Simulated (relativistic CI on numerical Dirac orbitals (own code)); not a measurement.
**Fm XXXVII: computed level list**

These numbers are calculated, not measured: Dirac-Coulomb-Breit CI, KLI orbitals optimised for each configuration, a model potential for QED, unscaled Slater integrals (own radial code, finite nucleus).

CI space (outside the closed core [Kr] 4d10): 4f14 5s2 5p2, 4f14 5s 5p3, 4f14 5s2 5p 5d, 4f14 5p4, 4f14 5s2 5d2, 4f14 5s 5p2 5d, 4f14 5s2 5p 5f, 4f14 5s2 5p 5g, 4f14 5s 5p2 5f, 4f14 5p2 5d2, 4f14 5s2 5f2, 4f12 5s2 5p4, 4f13 5s2 5p3, 4f14 5p3 5d, 4f14 5s 5p 5d2, 4f14 5s 5p2 5g. Levels of other configurations are missing.

```
No.   Configuration  Term  J  E (10³ cm⁻¹)   %  Landé g        jj configuration (%)
 41  4f14 5s 5p2 5d    5D  0        3613.7  84            5s 5p1/2 5p3/2 5d3/2 (97)
 42  4f14 5s 5p2 5d    5D  1        3618.3  47    1.067   5s 5p1/2 5p3/2 5d3/2 (88)
 43  4f14 5s 5p2 5d    5F  2        3620.7  41    1.091   5s 5p1/2 5p3/2 5d3/2 (91)
 44    4f13 5s2 5p3    3G  4        3630.0  26    1.042  4f5/2^5 4f7/2^8 5p3/2 (96)
 45  4f14 5s 5p2 5d    5F  3        3639.8  26    1.104   5s 5p1/2 5p3/2 5d3/2 (61)
 46    4f13 5s2 5p3    3F  2        3641.1  46    0.870  4f5/2^5 4f7/2^8 5p3/2 (95)
 47    4f13 5s2 5p3    3F  3        3655.5  23    1.041  4f5/2^5 4f7/2^8 5p3/2 (69)
 48     4f14 5s 5p3   3P°  2        3677.1  49    1.446             5s 5p3/2^3 (96)
 49  4f14 5s 5p2 5d    3F  4        3698.9  26    1.176   5s 5p1/2 5p3/2 5d3/2 (80)
 50  4f14 5s 5p2 5d    3F  2        3733.4  65    0.922   5s 5p1/2 5p3/2 5d3/2 (90)
 51  4f14 5s 5p2 5d    3D  3        3749.2  31    1.323   5s 5p1/2 5p3/2 5d3/2 (85)
 52  4f14 5s 5p2 5d    3P  1        3755.1  22    1.451   5s 5p1/2 5p3/2 5d3/2 (96)
 53  4f14 5s 5p2 5d    3D  2        3757.9  31    1.399   5s 5p1/2 5p3/2 5d3/2 (93)
 54     4f14 5s 5p3   1P°  1        3766.3  37    1.192             5s 5p3/2^3 (97)
 55  4f14 5s 5p2 5d    3D  1        3771.5  36    1.117   5s 5p1/2 5p3/2 5d3/2 (94)
 56  4f14 5s 5p2 5d    5D  4        3782.8  48    1.393   5s 5p1/2 5p3/2 5d5/2 (99)
 57  4f14 5s 5p2 5d    3G  3        3786.8  41    0.936   5s 5p1/2 5p3/2 5d3/2 (89)
 58  4f14 5s 5p2 5d    3D  1        3834.2  52    0.944   5s 5p1/2 5p3/2 5d3/2 (83)
 59  4f14 5s 5p2 5d    3G  5        3847.9  59    1.276   5s 5p1/2 5p3/2 5d5/2 (99)
 60  4f14 5s 5p2 5d    3P  2        3851.1  37    1.352   5s 5p1/2 5p3/2 5d5/2 (94)
 61  4f14 5s 5p2 5d    3P  0        3863.5  77            5s 5p1/2 5p3/2 5d3/2 (88)
 62  4f14 5s 5p2 5d    3F  2        3874.3  31    1.021   5s 5p1/2 5p3/2 5d3/2 (84)
 63  4f14 5s 5p2 5d    3F  3        3890.3  42    1.244   5s 5p1/2 5p3/2 5d5/2 (93)
 64  4f14 5s 5p2 5d    3P  1        3918.8  41    1.148   5s 5p1/2 5p3/2 5d5/2 (78)
 65  4f14 5s 5p2 5d    3D  3        3919.7  58    1.280   5s 5p1/2 5p3/2 5d5/2 (93)
 66  4f14 5s 5p2 5d    1G  4        3928.9  47    1.138   5s 5p1/2 5p3/2 5d5/2 (92)
 67  4f14 5s 5p2 5d    1D  2        3930.5  37    1.118   5s 5p1/2 5p3/2 5d5/2 (87)
 68  4f14 5s 5p2 5d    3D  3        3964.5  41    1.244   5s 5p1/2 5p3/2 5d5/2 (93)
 69  4f14 5s 5p2 5d    3D  1        3974.3  41    0.893   5s 5p1/2 5p3/2 5d5/2 (95)
 70  4f14 5s 5p2 5d    3F  4        3975.4  55    1.179   5s 5p1/2 5p3/2 5d5/2 (91)
```

Energies count from the lowest computed level; ° marks odd parity. Filled j subshells are mostly left out of the jj labels.

The mean weight of the leading LS term, summed over parents, in these 30 levels is 43 %, and that of the leading jj configuration (from the same eigenvectors) 90 %, so jj coupling describes them better and the LS labels are nominal.

At this charge energies of transitions that change n are usually good to better than 1 %, and those within a shell (Δn = 0) to a few per cent.

LS names give the leading component of a level, which can be under half, so a name can repeat, a term be missing and a line seem to break the LS rules.

Run time: the calculation behind this took 1.7 s (wall time) on one thread (processor not recorded).
